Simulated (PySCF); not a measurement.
Estimate the missing entries of this data sheet.

Compound: C₆H₅ClO₃P (charge -1).
Z-matrix (Å and degrees, GFN2-xTB geometry), rows numbered from 1:
```
O 
P   1  1.4925
O   2  1.4811  1  121.82
O   2  1.6636  1  107.09  3   126.95
C   2  1.8534  1  107.70  3  -126.02
C   5  1.3827  2  126.21  1  -105.88
C   6  1.3859  5  120.68  2   178.39
C   7  1.3819  6  118.87  5    -0.19
Cl  8  1.7423  7  119.14  6  -179.56
C   8  1.3839  7  121.58  6     0.46
C  10  1.3829  8  118.44  7    -0.42
H   4  0.9549  2  102.13  1    15.64
H   6  1.0805  5  119.70  2    -2.18
H   7  1.0811  6  121.06  5   179.90
H  10  1.0806  8  120.18  7   179.69
H  11  1.0802  5  117.76  2     1.75
```

```tsv
property	level	value
point group of the GFN2-xTB geometry	GFN2-xTB	C1
rotational constants A, B, C of the GFN2-xTB geometry	GFN2-xTB	?
HOMO energy	PBE0/pcSseg-1	?
LUMO energy	PBE0/pcSseg-1	?
13C chemical shifts (computed TMS as zero) by class	GIAO PBE0/pcSseg-1	159.1 (C5), 136.8 (C6/C11), 136.6 (C8), 129.7 (C7/C10) ppm
1H chemical shifts (computed TMS as zero) by class	GIAO PBE0/pcSseg-1	?
isotropic shieldings of nuclei other than C and H, by class	GIAO PBE0/pcSseg-1	?
```

The electronic properties come from PySCF, for the isolated species, density fitting. NMR classes are plain means over equivalent atoms (diastereotopic ones count apart unless rotation or inversion swaps them), as if these changed places fast; in this geometry the members of some classes differ. No diffuse functions stand in pcSseg-1, which bears on an anion's orbital energies.

(1) Give the LUMO energy.

(2) Give the 1H chemical shifts (computed TMS as zero) by class.

(3) What are the rotational constants A, B, C of the GFN2-xTB geometry?

(4) What is the HOMO energy?

(5) What are the isotropic shieldings of nuclei other than C and H, by class?

Answers

(1) 2.83 eV.

(2) 7.95 (H13/H16), 7.04 (H14/H15), 1.52 (H12) ppm.

(3) 2.563, 0.390, 0.365 GHz.

(4) -2.57 eV.

(5) 152 (O1/O3), 221 (O4), 320 (P2), 750 (Cl9) ppm.

The rotational constants make it an asymmetric top with κ = (2B − A − C)/(A − C) = -0.98, nearer the prolate limit (−1). With B = h/(8π²I), that is 505.379 GHz u Å² over I, the principal moments of inertia are 197.2, 1294.8 and 1383.2 u Å² (most abundant isotopes).

For the NMR shielding job (PBE0/pcSseg-1), rough CPU time on one thread of a shared machine: about 2.5 min (with the writing of density and orbital grids).

One conformer stands for the species.

Run time: the PBE0/pcSseg-1 NMR shielding run behind this (16 atoms in its input) took 2.5 min of wall time on one thread (processor not recorded).
